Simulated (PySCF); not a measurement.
C₁₀H₁₀Co, neutral, multiplicity 2. Atoms are numbered in the order given.

```xyz
21

Co     0.0000     0.0000     0.0000
C      1.7210    -0.9656    -0.7206
C      1.7561     0.3711    -1.1622
C      1.6874     1.2004     0.0000
C      1.7561     0.3711     1.1622
C      1.7210    -0.9656     0.7206
H      1.7046    -1.8526    -1.3524
H      1.7412     0.7126    -2.1956
H      1.6610     2.2897     0.0000
H      1.7412     0.7126     2.1956
H      1.7046    -1.8526     1.3524
C     -1.7210     0.9656    -0.7206
C     -1.7561    -0.3711    -1.1622
C     -1.6874    -1.2004     0.0000
C     -1.7561    -0.3711     1.1622
C     -1.7210     0.9656     0.7206
H     -1.7046     1.8526    -1.3524
H     -1.7412    -0.7126    -2.1956
H     -1.6610    -2.2897     0.0000
H     -1.7412    -0.7126     2.1956
H     -1.7046     1.8526     1.3524
```
Charge 0, spin multiplicity 2.

Coordinates come from a PBE0-D3(BJ)/def2-SVP optimisation. A frequency run showed that this geometry is not a minimum. The spin state was assumed, not searched. The isomer is the one that the SMILES or the coordinates give; other isomers of the formula were not compared.

These are PBE/def2-SVP (PySCF) values and carry that method's errors.

The molecule is in vacuum.

```json
{
 "total_energy": "-1768.70001 hartree",
 "point_group": "C2h",
 "α spin, highest occupied and lowest empty level": "-2.77 and -2.33 eV",
 "β spin, highest occupied and lowest empty level": "-4.28 and -1.94 eV",
 "dipole_moment": "0.00 D",
 "quadrupole, principal values (traceless, Buckingham form, about the centre of nuclear charge)": "-11.86, 5.19, 6.67 D·Å",
 "mean_static_polarisability": "116.8 bohr³ (17.30 Å³)",
 "polarisability_principal_values": "107.4, 108.1, 134.8 bohr³",
 "⟨S²⟩": "0.758 (pure state 0.75)"
}
```
